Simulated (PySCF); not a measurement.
C7H15, charge +1, singlet, at a GFN2-xTB geometry (a state made from the parent by changing its charge); DF-HF/6-31G in PySCF.

PySCF was given this input:
```python
from pyscf import gto, scf

mol = gto.Mole()
mol.atom = '''
    C     2.931565   -0.831854    1.012515
    C     2.268849   -0.231979   -0.224895
    C     1.259533    0.769748    0.005730
    C     0.105914    0.973370   -0.808862
    C    -0.862020    0.071679    0.059210
    C    -2.281728    0.220664   -0.507620
    C    -3.222098   -0.677306    0.283782
    H     2.231505   -1.480141    1.533690
    H     3.264799   -0.059365    1.700192
    H     3.791912   -1.427700    0.724147
    H     1.956207   -0.994912   -0.943763
    H     3.043385    0.361717   -0.751536
    H     1.356300    1.368496    0.907536
    H    -0.287790    1.987255   -0.807676
    H     0.165354    0.564567   -1.815062
    H    -0.866288    0.384960    1.103522
    H    -0.553495   -0.971400    0.000110
    H    -2.606035    1.258155   -0.429920
    H    -2.289334   -0.065446   -1.559404
    H    -3.250163   -0.395039    1.332890
    H    -4.225840   -0.575451   -0.122350
    H    -2.930606   -1.721630    0.208463
'''
mol.basis = '6-31g'
mol.charge = 1
mol.spin = 0
mol.verbose = 5
mol.build()

mf = scf.RHF(mol)
mf = mf.density_fit(auxbasis='def2-universal-jkfit')
mf.kernel()
mf.analyze()
```

Task: What does PySCF print? Leave out banner, timings and long lists.

Result: 
```
PySCF version 2.14.0

[INPUT] verbose = 5
[INPUT] max_memory = 4000
[INPUT] num. atoms = 22
[INPUT] num. electrons = 56
[INPUT] charge = 1
[INPUT] spin (= nelec alpha-beta = 2S) = 0
[INPUT] symmetry False subgroup None
[INPUT] Mole.unit = angstrom
[INPUT] Symbol           X                Y                Z      unit          X                Y                Z       unit  Magmom
[...]
[INPUT] ---------------- BASIS SET ----------------
[INPUT] l, kappa, [nprim/nctr], expnt,             c_1 c_2 ...
[INPUT] C
[...]
                                457.36951         0.0140373
                                103.94869         0.0688426
                                29.210155         0.2321844
                                9.286663          0.4679413
                                3.163927          0.362312
[...]
                                1.8812885         -0.1608542
                                0.5442493         1.1434564
[...]
                                1.8812885         0.316424
                                0.5442493         0.7443083
[...]
[INPUT] H
[...]
                                2.8253937         0.23472695
                                0.6401217         0.81375733
[...]
nuclear repulsion = 308.049870530753
number of shells = 65
number of NR pGTOs = 214
number of NR cGTOs = 93
basis = 6-31g
ecp = {}

******** <class 'pyscf.df.df_jk.DFRHF'> ********
method = DFRHF
initial guess = minao
damping factor = 0
level_shift factor = 0
DIIS = <class 'pyscf.scf.diis.CDIIS'>
diis_start_cycle = 1
diis_space = 8
diis_damp = 0
SCF conv_tol = 1e-09
SCF conv_tol_grad = None
SCF max_cycles = 50
direct_scf = False
Set gradient conv threshold to 3.16228e-05
Initial guess from minao.
******** <class 'pyscf.df.df.DF'> ********
auxbasis = def2-universal-jkfit
num shells = 265, num cGTOs = 795
size of aux basis 795
int3c2e [1/1], AO [0:65], nrow = 4371
E1 = -974.1548714005695  E2 = 391.02695107457276  Ecoul = 433.3949068942005  Exc = -42.36795581962775
init E= -275.078049795244
cond(S) = 1463.9754634284463
[...]
  mo_energy =
[-11.33120957 -11.33007303 -11.32969314 -11.32764734 -11.3229606
 -11.31917775 -11.31848907  -1.62960038  -1.49312839  -1.3439371
  -1.1288772   -1.00512336  -0.90732786  -0.83150353  -0.64110356
  -0.5889323   -0.54475711  -0.53324146  -0.52488647  -0.45849706
  -0.44749169  -0.42510187  -0.40504459  -0.37960091  -0.37376935
  -0.36042009  -0.35550075  -0.31725     -0.03976817   0.15357523
   0.16847773   0.18605576   0.19142356   0.22343737   0.22762389
   0.23577215   0.24807282   0.25559557   0.2617811    0.27804563
   0.28392893   0.29319802   0.29920463   0.31058571   0.31704987
   0.31940412   0.35084318   0.37288572   0.43865268   0.47253899
   0.65772125   0.69687926   0.70666066   0.72137781   0.73476382
   0.74778349   0.75327696   0.7803035    0.78997079   0.82049583
   0.83461425   0.84397792   0.88080583   0.91365427   0.92960021
   0.95778568   1.01349164   1.02088895   1.05594288   1.07382662
   1.07948614   1.10139201   1.11066626   1.12397138   1.12975441
   1.1331673    1.15705918   1.16187558   1.17241327   1.18134975
   1.18457077   1.20233482   1.21626916   1.23401119   1.30260772
   1.34043125   1.39288329   1.59110986   1.61932836   1.66221868
   1.69846691   1.78942728   1.99360494]
E1 = -963.3812007834537  E2 = 382.0250407337896  Ecoul = 423.0096539018574  Exc = -40.984613168067824
cycle= 1 E= -273.306289518911  delta_E= 1.77  |g|= 0.538  |ddm|= 3.64
[...]
  mo_energy =
[-1.17998777e+01 -1.15722905e+01 -1.15639889e+01 -1.15494623e+01
 -1.14365720e+01 -1.14326566e+01 -1.13564629e+01 -1.46515969e+00
 -1.33120551e+00 -1.24378197e+00 -1.14734707e+00 -1.09528126e+00
 -1.07575566e+00 -9.97802444e-01 -9.32272802e-01 -9.07099461e-01
 -8.54947542e-01 -8.48966217e-01 -8.01807234e-01 -7.77491361e-01
 -7.49903976e-01 -7.35701297e-01 -7.16815148e-01 -7.13475730e-01
 -7.02682929e-01 -6.48804761e-01 -6.33686115e-01 -6.30903116e-01
[...]
converged SCF energy = -273.41790673432
Total Energy =                        -273.417906734319786
[...]
2 C 3pz         -0.10245   0.07522  -0.02769
3 C 1s          -0.00081  -0.00060  -0.00112
3 C 2s           0.00362  -0.00526   0.00310
3 C 3s          -0.31058  -0.18295  -0.41219
3 C 2px         -0.00062  -0.00207   0.00344
3 C 2py         -0.00901  -0.03317  -0.03461
3 C 2pz          0.04075  -0.01723   0.04294
3 C 3px          0.03623   0.09046  -0.03542
3 C 3py          0.01052  -0.02605   0.04663
3 C 3pz          0.00148  -0.08115  -0.10317
4 C 1s           0.00096   0.00024   0.00118
4 C 2s           0.01469   0.00964  -0.00440
4 C 3s           0.37225   0.09461   0.54564
4 C 2px         -0.01671  -0.02841   0.01939
4 C 2py         -0.03233   0.02045  -0.03086
4 C 2pz          0.01455   0.02159   0.05090
4 C 3px         -0.01018  -0.03557  -0.04375
4 C 3py         -0.06004   0.02521   0.06716
4 C 3pz          0.02816   0.10244  -0.08988
5 C 1s           0.00093   0.00112  -0.00111
5 C 2s          -0.00340   0.00801   0.00379
5 C 3s           0.33288   0.42553  -0.49817
5 C 2px          0.01949   0.00118   0.02523
5 C 2py          0.03330   0.02181  -0.03705
5 C 2pz         -0.03021  -0.04534   0.04885
5 C 3px          0.04048   0.05781   0.04696
5 C 3py          0.03566  -0.05095   0.09568
5 C 3pz          0.01190  -0.03170  -0.09497
6 C 1s          -0.00095  -0.00058   0.00033
6 C 2s          -0.01648  -0.01046   0.00836
6 C 3s          -0.38624  -0.27049   0.21643
6 C 2px          0.03837   0.02990  -0.02884
6 C 2py          0.02948   0.02742  -0.02825
6 C 2pz         -0.02509  -0.01708   0.02503
6 C 3px         -0.08740  -0.02288  -0.06153
6 C 3py         -0.02554  -0.00465   0.03665
6 C 3pz         -0.00107   0.03224  -0.06100
7 H 1s          -0.01162   0.01470  -0.00100
7 H 2s           0.08301  -0.07086  -0.00368
8 H 1s          -0.01928   0.01690   0.00276
8 H 2s           0.11405  -0.07518  -0.00652
9 H 1s          -0.01339   0.01031   0.00149
9 H 2s           0.10027  -0.08009  -0.01134
10 H 1s          0.01273  -0.02663  -0.00525
10 H 2s         -0.06974   0.14350   0.04873
11 H 1s          0.02984  -0.02713  -0.00533
11 H 2s         -0.13459   0.15904   0.03241
12 H 1s         -0.00455  -0.00228  -0.00238
12 H 2s         -0.00873  -0.01505  -0.00263
13 H 1s         -0.00099   0.02552   0.02384
13 H 2s         -0.05449  -0.10379  -0.11371
14 H 1s          0.02077  -0.02385   0.01584
14 H 2s         -0.10090   0.02719  -0.10236
15 H 1s         -0.00075  -0.01934  -0.02546
15 H 2s          0.06761   0.08401   0.13672
16 H 1s         -0.01674   0.02217  -0.01888
16 H 2s          0.12102  -0.06025   0.10945
17 H 1s         -0.00930  -0.01102   0.02474
17 H 2s          0.07677   0.09102  -0.12488
18 H 1s         -0.00814  -0.02381   0.02399
18 H 2s          0.07352   0.13186  -0.12065
19 H 1s          0.01118   0.00741  -0.01459
19 H 2s         -0.08933  -0.06316   0.06134
20 H 1s          0.01529   0.01084  -0.00796
20 H 2s         -0.09471  -0.07297   0.06088
21 H 1s          0.00997   0.01219  -0.01501
21 H 2s         -0.09125  -0.06329   0.06395
 ** Mulliken pop on meta-lowdin orthogonal AOs  **
 ** Mulliken pop  **
 ** Mulliken atomic charges  **
charge of    0C =     -0.29443
charge of    1C =     -0.19740
charge of    2C =      0.32513
charge of    3C =     -0.20109
charge of    4C =     -0.15642
charge of    5C =     -0.14350
charge of    6C =     -0.29306
charge of    7H =      0.12148
charge of    8H =      0.11748
charge of    9H =      0.14044
charge of   10H =      0.14492
charge of   11H =      0.17826
charge of   12H =      0.17594
charge of   13H =      0.15423
charge of   14H =      0.14732
charge of   15H =      0.11579
charge of   16H =      0.11691
charge of   17H =      0.10710
charge of   18H =      0.10679
charge of   19H =      0.10570
charge of   20H =      0.12299
charge of   21H =      0.10542

WARN: System has nonzero charge 1; the dipole moment is origin-dependent.
Location of origin: [0. 0. 0.]

Dipole moment(X, Y, Z, Debye):  3.88157,  1.88981, -0.34656
```
